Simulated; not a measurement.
All-electron atom: the mendelevium ion Md4+ in [Rn] 5f9 7p2 (not the ground configuration).

Method: scalar-relativistic Kohn-Sham, SCAN, spin-polarised, spherical densities, finite nucleus; open shells are filled with parallel spins first (spin-orbit coupling, left out, can overturn this in heavy ions); meta-GGA in the generalised Kohn-Sham scheme; Fermi nuclear charge, rms radius 5.89 fm (estimated from 0.836 A^(1/3) + 0.57 fm); computed with a radial shooting solver on a logarithmic mesh with Libxc functionals.

Energy parts (eV):
total: -968942.95
kinetic: 1190683.44
electron-nucleus: -2493534.99
Hartree: 349130.62
exchange-correlation: -15222.02

Orbitals (lengths in bohr, moments of r in powers of bohr; <r^-3> diverges for s and p1/2):
| orbital | occ. | eigenvalue (eV) | <r^4> | <r^2> | <r^-3> |
|---|---|---|---|---|---|
| 1s up | 1 | -146428.9 | 1.171e-07 | 0.0001987 | - |
| 1s down | 1 | -146428.9 | 1.171e-07 | 0.0001987 | - |
| 2s up | 1 | -28510.49 | 0.00001523 | 0.002928 | - |
| 2s down | 1 | -28510.40 | 0.00001523 | 0.002928 | - |
| 2p up | 3 | -22817.07 | 0.00001547 | 0.002774 | 71500 |
| 2p down | 3 | -22816.98 | 0.00001547 | 0.002774 | 71510 |
| 3s up | 1 | -7477.529 | 0.0005352 | 0.01880 | - |
| 3s down | 1 | -7476.758 | 0.0005352 | 0.01880 | - |
| 3p up | 3 | -5925.479 | 0.0006937 | 0.02104 | 18020 |
| 3p down | 3 | -5924.573 | 0.0006936 | 0.02104 | 18020 |
| 3d up | 5 | -4765.522 | 0.0005456 | 0.01772 | 1815 |
| 3d down | 5 | -4764.680 | 0.0005455 | 0.01772 | 1815 |
| 4s up | 1 | -2065.392 | 0.01031 | 0.08507 | - |
| 4s down | 1 | -2064.747 | 0.01031 | 0.08509 | - |
| 4p up | 3 | -1559.068 | 0.01511 | 0.1021 | 4980 |
| 4p down | 3 | -1558.509 | 0.01510 | 0.1021 | 4979 |
| 4d up | 5 | -1114.980 | 0.01859 | 0.1105 | 466.3 |
| 4d down | 5 | -1114.280 | 0.01855 | 0.1104 | 466.2 |
| 4f up | 7 | -670.4387 | 0.01869 | 0.1041 | 107.7 |
| 4f down | 7 | -669.3226 | 0.01862 | 0.1040 | 107.7 |
| 5s up | 1 | -532.6739 | 0.1658 | 0.3456 | - |
| 5s down | 1 | -529.3563 | 0.1650 | 0.3445 | - |
| 5p up | 3 | -370.1352 | 0.2776 | 0.4437 | 1294 |
| 5p down | 3 | -366.0918 | 0.2781 | 0.4433 | 1302 |
| 5d up | 5 | -215.9548 | 0.5084 | 0.5863 | 104.4 |
| 5d down | 5 | -211.6561 | 0.5165 | 0.5890 | 104.6 |
| 5f up | 7 | -73.0944 | 1.899 | 1.042 | 15.02 |
| 5f down | 2 | -68.9857 | 2.009 | 1.066 | 14.83 |
| 6s up | 1 | -124.7687 | 3.308 | 1.536 | - |
| 6s down | 1 | -123.3985 | 3.398 | 1.557 | - |
| 6p up | 3 | -83.1134 | 7.200 | 2.245 | 238.8 |
| 6p down | 3 | -81.7684 | 7.180 | 2.250 | 239.3 |
| 7p up | 2 | -31.2620 | 145.7 | 10.39 | 50.40 |

The highest occupied level is 7p up at -31.262 eV. Summed over all electrons, <r^2> = 59.71 bohr^2, which gives a Langevin (diamagnetic) susceptibility term of -47.3 x 10^-6 cm^3/mol. The spin density at the nucleus is -42.5 e/bohr^3 (1s -0.8, 2s -7.7, 3s -34.1, 4s 39.1, 5s -124.5, 6s 85.4). The density falls to 0.001 e/bohr^3 at r = 4.45 bohr. The electron density at the nucleus is 1.495e+07 e/bohr^3 (large components only).

Cost: the calculation behind this took 0.43 s (wall time) on one thread (processor not recorded).
